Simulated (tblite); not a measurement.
Species: C₄H₁₀AsF.
SMILES with atom numbers: `[CH3:1][C:2]([CH3:3])([AsH2:4])[CH2:5][F:6]` (hydrogens: H7, H8, H9 on C1; H10, H11, H12 on C3; H13, H14 on As4; H15, H16 on C5)

Geometry (GFN2-xTB, Å), atoms numbered from 1 in this order:
```xyz
16
C4H10AsF angstrom
C     -0.4824   -0.9929    0.8636
C      0.0706    0.0758   -0.0715
C      0.4150    1.3396    0.7136
As     1.7259   -0.5464   -1.0422
C     -0.9524    0.4037   -1.1493
F     -2.1194    0.8970   -0.6123
H      0.2430   -1.2262    1.6431
H     -0.7077   -1.9076    0.3133
H     -1.3993   -0.6451    1.3394
H      0.8269    2.1020    0.0491
H     -0.4731    1.7461    1.1962
H      1.1557    1.1147    1.4820
H      1.1578   -1.8978   -1.3779
H      2.3393   -1.1395    0.1942
H     -0.5776    1.1776   -1.8327
H     -1.2297   -0.4921   -1.7202
```

Calculated harmonic vibrations of the isolated species, GFN2-xTB (tblite), most abundant isotopes, no scaling. This tight-binding method is rough: wavenumbers can miss measured ones by several per cent, in bad cases by 10 to 20. Modes of hydrogen on arsenic can be 10 to 20 % off. One conformer, not necessarily the lowest.

Harmonic wavenumbers (cm⁻¹): 110.0, 132.2, 163.7, 228.5, 233.8, 247.8, 277.4, 290.8, 380.5, 402.2, 644.2, 724.1, 729.3, 851.7, 923.5, 969.2, 996.0, 1013.7, 1021.5, 1026.3, 1151.6, 1179.5, 1229.7, 1265.3, 1322.1, 1402.0, 1416.1, 1440.7, 1477.3, 1489.0, 1490.7, 1498.6, 1916.9, 1931.0, 2894.1, 2905.0, 2976.4, 2988.4, 2990.9, 2999.3, 3008.1, 3014.0.

A = 3771, B = 1257, C = 1199 MHz; mass 151.998 u (most abundant isotopes); point group C1, symmetry number 1.

Problem. What is the zero-point energy?

Solution. ½Σν̃ = 27677 cm⁻¹ = 79.13 kcal/mol.

Problem. Entropy at 400 K, 1 bar (ideal gas, RRHO, classical rotation)?

Solution. Translation 42.45, rotation 29.30, vibration 29.46: S = 101.2 cal/(mol K).

Problem. And Cp and H(400 K) − H(0)?

Solution. Cp = 40.21 cal/(mol K), of which vibrations give 32.27 (their classical limit is 42 R = 83.5); H(400 K) − H(0) = 9.71 kcal/mol without the zero-point energy, 6.53 from vibrations.

Problem. Which modes carry the vibrational entropy at 400 K?

Solution. 110.0 cm⁻¹: 3.84; 132.2 cm⁻¹: 3.48; 163.7 cm⁻¹: 3.07; 228.5 cm⁻¹: 2.43; 233.8 cm⁻¹: 2.39; 247.8 cm⁻¹: 2.28 cal/(mol K); the other 36 give 11.96 together.

Problem. How do the functions run with temperature in this model?

Solution. 
| T (K) | S (cal/(mol K)) | Cp (cal/(mol K)) | H − H(0) (kcal/mol) | G − H(0) (kcal/mol) | ln q(vib) |
| --- | --- | --- | --- | --- | --- |
| 50 | 56.0 | 10.3 | 0.43 | -2.37 | 0.08 |
| 100 | 65.0 | 16.4 | 1.10 | -5.40 | 0.63 |
| 298.15 | 90.6 | 32.4 | 6.01 | -21.00 | 4.51 |
| 373.15 | 98.5 | 38.2 | 8.66 | -28.09 | 6.05 |
| 500 | 110.9 | 47.1 | 14.09 | -41.39 | 8.65 |
| 750 | 132.7 | 60.1 | 27.60 | -71.91 | 13.63 |
| 1000 | 151.2 | 68.7 | 43.77 | -107.46 | 18.30 |

q(vib) and H(0) count from the zero-point level.

Problem. What must be added to the electronic energy to get the Gibbs energy at 400 K and 1 bar?

Solution. ZPE + [H(400 K) − H(0)] − T·S = 79.13 + 9.71 − 40.48 = 48.36 kcal/mol.

Hindered rotation and anharmonicity are outside this model. Other conformers, if any are populated, would add a mixing term that is left out. The structure is chiral; the term R ln 2 for an equal mix with its mirror image is left out.
